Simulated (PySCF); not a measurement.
Caution: the highest occupied level lies above zero, a sign of self-interaction error and of too few diffuse functions.

Z-matrix (Å, degrees):
```
B
N 1 1.4626
H 2 1.0139 1 117.82
H 2 1.0140 3 109.43 1 138.16
Si 1 1.9463 2 138.37 3 66.75
H 5 1.5047 1 112.03 2 179.60
H 5 1.5345 6 101.90 1 -128.77
H 5 1.5349 6 101.93 7 -102.41
```
Charge -1, spin multiplicity 3.

Task: Predict the total energy and highest occupied spin orbital from PBE0-D3(BJ)/def2-TZVPD (PySCF).

Result: 
```yaml
total_energy: -371.8605 Ha
highest_occupied_spin_orbital: 1.10 eV
```
